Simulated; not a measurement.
Reaction (substitution at a C–S bond): `C[S][Zn][S]C` + `N=S=O` → `CN=S=O` + `C[S][Zn][SH]`

Isolated molecules relaxed with PBE0-D4/def2-TZVP; ΔE leaves out vibrations. CBS: MP2 limit from def2 TZ/QZ plus the TZ coupled-cluster correction, frozen cores. This one scheme is used for every species. DFT in def2-TZVPP. Scalar relativity is left out up to krypton. One conformer a species, not always the lowest.

```json
{"level": "PBE0-D4", "ΔE (kJ/mol)": "-13.4"}
{"level": "PBE-QIDH", "ΔE (kJ/mol)": "-14.2"}
```

Question: What does CCSD(T)/CBS give? (An estimate is asked.)

Answer: the program gave: -11.2 kJ/mol. The listed levels differ from it by -2.2, -3.0 kJ/mol.

Largest T1 diagnostic among the species: 0.020, so the coupled-cluster value is less sure than usual.

At CCSD(T), def2-SVP lies −13.6 kJ/mol from the extrapolated value and def2-TZVPP −3.0 kJ/mol. Leaving LDA and LC-ωPBE aside and taking each functional with its dispersion term where it has one, the values, not all of them listed here, spread over 4.7 kJ/mol, from CAM-B3LYP-D4 to ωB97M-V. LDA lies −7.8 kJ/mol from PBE without D4.

Wall times of runs on species here: PBE0-D4/def2-TZVP vibrational analysis (4 runs), 17 to 90 s each. They ran on 2 to 4 threads of AMD EPYC 7R13 (where recorded), plus one NVIDIA H100 GPU for one of the runs. Some shared hosts and GPUs; development build.
